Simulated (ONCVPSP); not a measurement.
Building the ONCV potential for ytterbium (PBE, scalar-relativistic).

The input file (ONCVPSP 4.0.1):

```
# ATOM AND REFERENCE CONFIGURATION
# atsym  z   nc   nv     iexc    psfile
  Yb 70.00    8    5        4      upf
#
#   n    l    f
    1    0    2.00
    2    0    2.00
    2    1    6.00
    3    0    2.00
    3    1    6.00
    3    2   10.00
    4    0    2.00
    4    1    6.00
    4    2   10.00
    4    3   14.00
    5    0    2.00
    5    1    6.00
    6    0    1.00
#
# PSEUDOPOTENTIAL AND OPTIMIZATION
# lmax
    3
#
#   l,   rc,      ep,       ncon, nbas, qcut
    0    2.10    0.00    4    8    4.70
    1    2.05    0.00    4    7    5.30
    2    0.95    0.00    4    9   17.10
    3    1.05    0.00    4    9   15.40
#
# LOCAL POTENTIAL
# lloc, lpopt,  rc(5),   dvloc0
    2    5    0.95    0.00
#
# VANDERBILT-KLEINMAN-BYLANDER PROJECTORs
# l, nproj, debl
    0    2    2.30
    1    2    1.30
    2    0    2.00
    3    2    1.00
#
# MODEL CORE CHARGE
# icmod, fcfact, rcfact
    1    0.55    0.00
#
# LOG DERIVATIVE ANALYSIS
# epsh1, epsh2, depsh
   -8.00    5.00    0.04
#
# OUTPUT GRID
# rlmax, drl
    6.00    0.01
#
# TEST CONFIGURATIONS
# ncnf
    4
# nvcnf
#   n    l    f
    5
    4    2   10.00
    4    3   14.00
    5    0    2.00
    5    1    6.00
    6    0    2.00
#
    5
    4    2   10.00
    4    3   14.00
    5    0    2.00
    5    1    6.00
    6    0    0.00
#
    5
    4    2   10.00
    4    3   13.00
    5    0    2.00
    5    1    6.00
    6    0    0.00
#
    5
    4    2   10.00
    4    3   14.00
    5    0    1.00
    5    1    6.00
    6    0    2.00
#
```

Command:

```bash
oncvpsp.x < Yb.dat > Yb.out
```

The program printed (shortened: citation, most of the input echo, consistency checks and plot data are left out):

```
[... start of the log left out ...]
   1   0       -2.268618       -2.267638     59.96
   2   0       -0.340842       -0.319949     59.96

       1                       -4.292186     53.07  WARNING - GHOST(-)
   2   1       -1.257465       -1.257160     53.07

   4   3       -0.358002       -0.351684    447.66

 Testing for highly-localized positive-energy ghosts
       l    <radius>/rc     E Basis Diag.   E Cutoff

Test configuration 0

   n   l     f        eae           eps        diff
   1   0  2.0000-2250.99086042
   2   0  2.0000 -381.57491594
   2   1  6.0000 -336.29169908
   3   0  2.0000  -86.19640091
   3   1  6.0000  -72.54856902
   3   2 10.0000  -55.94545722
   4   0  2.0000  -17.15535315
   4   1  6.0000  -12.67693786
   4   2 10.0000   -6.78559481   -6.78561535   -2.05D-05
   4   3 14.0000   -0.35801278   -0.35800164    1.11D-05
   5   0  2.0000   -2.26861932   -2.26861782    1.50D-06
   5   1  6.0000   -1.25746477   -1.25746495   -1.75D-07
   6   0  1.0000   -0.34084367   -0.34084212    1.55D-06

    Total energies and differences
      AE_ref= -1.40595649D+04  AE_tst= -1.40595649D+04  dif=  0.00D+00
      PS_ref= -6.36641709D+02  PS_tst= -6.36641709D+02  dif= -1.28D-11
      PSP excitation error=  1.28D-11

Test configuration 1

sratom123: lschfb convergence ERROR n,l,iter=   4   3   2
```

The run stopped because the all-electron bound-state solver failed for one shell.

The run took about 1.9 s on one core of a shared server CPU.
